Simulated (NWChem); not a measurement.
|  | SMILES | formula | geometry optimised at |
|---|---|---|---|
| A | [O]([Be][F])C | CH3BeFO | PBE-D3(BJ)/def2-SVP |
| B | [TeH]N(C)C | C2H7NTe | PBE-D3(BJ)/def2-SVP |
| C | [In]([NH2])([NH2])[OH] | InN2H5O | PBE0/def2-SVP |
| D | Br[Se]S | HSeSBr | PBE0/def2-SVP |

Question: Rank by dipole moment, lowest first, as NWChem gives it at B3LYP/def2-SVP; def2 core potentials past Kr. Flexible species stand in one conformer each, which need not be the lowest.

Answer: B (0.62 D), D (1.67 D), A (2.40 D), C (2.75 D)
